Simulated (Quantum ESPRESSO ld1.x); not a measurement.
Problem. The mean radii <r> (bohr) of the occupied orbitals of an atom or ion are listed with their occupations. All-electron calculation, Dirac Kohn-Sham, Wu-Cohen GGA, spin-unpolarised, spherical densities, point nucleus. Program: ld1.x of Quantum ESPRESSO 7.5.

orbital  occ.      <r>
1s1/2       2  0.01503
2s1/2       2  0.06249
2p1/2       2  0.05102
2p3/2       4  0.06045
3s1/2       2   0.1625
3p1/2       2   0.1532
3p3/2       4   0.1703
3d3/2       4   0.1475
3d5/2       6   0.1526
4s1/2       2   0.3564
4p1/2       2   0.3563
4p3/2       4   0.3916
4d3/2       4   0.3924
4d5/2       6   0.4034
4f5/2       6   0.4043
4f7/2       8   0.4101
5s1/2       2   0.7688
5p1/2       2   0.8105
5p3/2       4   0.8942
5d3/2       4    1.049
5d5/2       6    1.082
6s1/2       2    1.748
6p1/2       2    1.955

Name the element and its charge. Open shells, if any, fill j = l - 1/2 first.

Solution. Z = 86, radon, charge +4: Rn4+ in [Hg] 6p2. The 1s radius gives Z: for a bare nucleus <r> = (2 gamma + 1)/(2Z) with gamma = sqrt(1 - (Z/c)^2), 0.01487 bohr for Z = 86, and screening makes it slightly larger (0.01503 here). The occupations add up to 82, and the charge is Z minus that.

Cost: the calculation behind this needed 2.1 s of wall time on one thread (processor not recorded).
